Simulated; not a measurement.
```yaml
crystal:
  periodic: [false, false, false]
  atoms:
    - {symbol: C, position_ang: [-1.327388, 1.338608, 1.039272]}
    - {symbol: Si, position_ang: [0.267683, 0.496226, 0.615747]}
    - {symbol: O, position_ang: [1.353429, 1.521902, -0.068826]}
    - {symbol: O, position_ang: [-0.093518, -0.741411, -0.393776]}
    - {symbol: Si, position_ang: [0.551843, -2.008712, -1.201132]}
    - {symbol: H, position_ang: [-1.822096, 1.718273, 0.140930]}
    - {symbol: H, position_ang: [-1.156639, 2.177714, 1.717682]}
    - {symbol: H, position_ang: [-2.013015, 0.639596, 1.524679]}
    - {symbol: H, position_ang: [0.972570, -0.035212, 1.805340]}
    - {symbol: H, position_ang: [1.067345, 2.057529, -0.809750]}
    - {symbol: H, position_ang: [1.095077, -1.558719, -2.509122]}
    - {symbol: H, position_ang: [-0.520155, -3.007501, -1.436018]}
    - {symbol: H, position_ang: [1.645263, -2.633092, -0.410225]}
basis:
  gaussian: {orbitals: cc-pVDZ}
total_charge: -2
hamiltonian: {xc: {name: BLYP}, dispersion: d3bj}
output: {forces: true}
```

```sh
$ dft run in.yaml --threads 4 --pin off --events-out ev --progress --plain --max-ram 10444MiB
```

Output, abridged:

```
Functional definition: BLYP
1390 factors; their error is unknown
mean field evaluation 1: about -20996.4211 eV, gradient 5.1e1 eV
mean field evaluation 2: about -20978.4712 eV, gradient 8.5e1 eV
mean field evaluation 4: about -21004.9349 eV, gradient 2.8e1 eV
mean field evaluation 8: about -21008.6752 eV, gradient 3.9e0 eV
mean field evaluation 16: about -21008.7052 eV, gradient 1.1e-2 eV
mean field evaluation 32: about -21007.5953 eV, gradient 2.9e-4 eV
mean field -21008.70518918 eV, -772.0556754907 hartree, gradient 2.0e-5 eV, S^2 0.000000; 1 other end points of the search recorded, 0 dependent functions left out
reference -21008.70560920 eV, -772.0556909260 hartree; 30, 30 occupied and 88, 88 virtual orbitals, 1390 factors
Total energy: -21009.28687373 eV, -772.0770520033 hartree
Atom 0 at    -1.327388     1.338608     1.039272 Å, force     0.194734    -0.250819    -0.051915 eV/Å
Atom 1 at     0.267683     0.496226     0.615747 Å, force    -0.346924     0.333407    -0.357777 eV/Å
Atom 2 at     1.353429     1.521902    -0.068826 Å, force     2.919292     0.158189     1.704736 eV/Å
Atom 3 at    -0.093518    -0.741411    -0.393776 Å, force    -1.997743     0.462521     0.455725 eV/Å
Atom 4 at     0.551843    -2.008712    -1.201132 Å, force     1.317518    -2.563889    -1.659771 eV/Å
Atom 5 at    -1.822096     1.718273     0.140930 Å, force    -0.140178     0.265573    -0.683491 eV/Å
Atom 6 at    -1.156639     2.177714     1.717682 Å, force     0.065272     1.380184     0.914609 eV/Å
Atom 7 at    -2.013015     0.639596     1.524679 Å, force    -1.123247    -0.974836     0.703368 eV/Å
Atom 8 at     0.972570    -0.035212     1.805340 Å, force     0.266844    -0.061113     0.977209 eV/Å
Atom 9 at     1.067345     2.057529    -0.809750 Å, force    -1.124869     1.335320    -1.978077 eV/Å
Atom 10 at     1.095077    -1.558719    -2.509122 Å, force     0.178701     0.426070    -0.490530 eV/Å
Atom 11 at    -0.520155    -3.007501    -1.436018 Å, force    -0.630772    -0.314712     0.052192 eV/Å
Atom 12 at     1.645263    -2.633092    -0.410225 Å, force     0.421371    -0.195896     0.413722 eV/Å
Dipole moment:     0.156800     0.110720     0.378055 e Å
```

(1) Something in this input is off. What?

## Answers

(1) The charge is far from anything that the molecule holds. The run converged. The result belongs to that input, not to the molecule as meant.
